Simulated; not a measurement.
The gradient vanishes at this geometry of Ca2O2.

```xyz
4

Ca    -0.0078    -0.0013    -3.0132
O      0.0051     0.0009    -1.1152
Ca     0.0128     0.0022     1.1073
O     -0.0101    -0.0017     3.0210
```
Charge 0, spin multiplicity 1.

### Question
Minimum or saddle, according to PBE0-D3(BJ)/def2-TZVP, restricted?

### Answer
Saddle of order 2, 50i, 50i cm⁻¹. Modes (cm⁻¹): 50i, 50i, 118, 118, 250, 642, 705. The lowest imaginary mode moves mainly O4, Ca3. Stepping along it and relaxing lowers the energy by 74.9 kcal/mol: the atoms rearrange to a network that is planar, 4 bonds (2 Ca with 2 neighbours, 2 O with 2 neighbours), and the point group is then D2h (minimum). The finite-difference Hessian keeps the D3 coordination weights fixed. The multiplicity was held at 1; other spin states were not compared, and one may lie lower.
